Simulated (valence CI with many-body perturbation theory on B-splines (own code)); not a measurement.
**Db⁹⁹⁺: fill in the table**

Calculated by relativistic CI+MBPT: four valence electrons over a frozen Dirac-Fock core [He], radial functions for each j: 11 s, 11 p, 10 d, 8 f, 5 g, 2 h, with the one-electron correlation potential Σ1 (screened to all orders), the two-electron term Σ2, the three-electron term Σ3, Breit, model QED; selected single and double excitations, second order for the rest (own B-spline code, finite nucleus).

No measured spectrum was set against this ion. As an estimate, large intervals hold to a few tenths of a per cent, small ones and those within an open d or f shell to about a per cent. Among the levels kept, up to 1400 cm⁻¹ of a level comes from second order outside the variational space, and about a tenth of that is noise between levels of different J, which matters for small intervals.

```tsv
Level	E (Ry)
(2s^2 2p1/2^2) J=0	0.0
(2s^2 2p1/2 2p3/2) J=1	577.6
(2s^2 2p1/2 2p3/2) J=2	578.5
(2s 2p1/2^2 2p3/2) J=2	617.4
(2s 2p1/2^2 2p3/2) J=1	628.3
(2s^2 2p3/2^2) J=2	?
(2s^2 2p3/2^2) J=0	1170.9
(2s 2p1/2 2p3/2^2) J=2 [a]	?
(2s 2p1/2 2p3/2^2) J=3	1196.1
(2s 2p1/2 2p3/2^2) J=0	?
(2s 2p1/2 2p3/2^2) J=2 [b]	?
(2s 2p1/2 2p3/2^2) J=1 [a]	?
(2s 2p1/2 2p3/2^2) J=1 [b]	1209.2
(2p1/2^2 2p3/2^2) J=2	1250.7
(2p1/2^2 2p3/2^2) J=0	1258.8
(2s 2p3/2^3) J=2	1786.3
(2s 2p3/2^3) J=1	1797.2
(2p1/2 2p3/2^3) J=1	1832.9
(2p1/2 2p3/2^3) J=2	1833.8
(2s^2 2p1/2 3s) J=0	?
```

Levels are named by their leading jj configuration (3d3/2^4 stands for four electrons in 3d with j = 3/2), which in mixed levels can hold well under half, so a name can repeat and another be missing. Letters in brackets count levels of one name in rising energy.

Problem. The levels stand in rising order. What does the calculation give for the missing energies?

Solution. (2s^2 2p3/2^2) J=2 1162.9; (2s 2p1/2 2p3/2^2) J=2 [a] 1193.1; (2s 2p1/2 2p3/2^2) J=0 1206.1; (2s 2p1/2 2p3/2^2) J=2 [b] 1208.6; (2s 2p1/2 2p3/2^2) J=1 [a] 1208.6; (2s^2 2p1/2 3s) J=0 1856.0.

The calculation behind this needed 2.8 min (wall time) on one thread of Arm Neoverse N1. The host was shared with other jobs.
